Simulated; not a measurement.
Calculated with an electronic-structure code (gas phase, PBE0-D4/def2-TZVP geometries, no zero-point term in ΔE). CBS: MP2 limit from def2 TZ/QZ plus the TZ coupled-cluster correction, frozen cores. This one scheme is used for every species. For Ga outer-core shells are correlated without core-valence functions, which leaves a few kJ/mol of doubt a bond. Scalar relativity is left out up to krypton.

`C[B](C)[GaH2]` + `C#C` → `C#[C][GaH2]` + `CBC`  (formal exchange of groups at a Ga–B bond)

```tsv
level	ΔE (kJ/mol)
MP2/def2-SVP	-71.8
MP2/def2-QZVPP	-67.8
```

(1) What does CCSD(T)/CBS give? (Estimate.)

Largest T1 diagnostic among the species: 0.014.

## Answers

(1) The program gave: -60.1 kJ/mol. The listed levels differ from it by -11.7, -7.7 kJ/mol.

From BLYP to BHLYP (50 % exact exchange), in def2-TZVPP and without D4, ΔE moves by −9.9 kJ/mol. The D4 term adds +5.1 kJ/mol with B3LYP and +2.9 kJ/mol with PBE0; it sums over pairs of atoms, weighted by their polarisabilities, and B3LYP, whose exchange is more repulsive, gets the larger term.

CCSD(T)/CBS has its own doubt, a few kJ/mol and more with outer-core shells, so smaller differences from it don't rank the levels.

B3LYP here is the variant with VWN-RPA as its local correlation; programs differ in this.

Wall times of runs on species here (4 to 12 atoms): PBE0-D4/def2-TZVPP single point (4 runs), 0.4 to 3 s each; PBE0-D4/def2-TZVP vibrational analysis (4 runs), 6 s to 1.8 min each. They ran on 2 to 4 threads of AMD EPYC 9R14 or Arm Neoverse V2 (where recorded). Some hosts were shared, and the program was a development build.
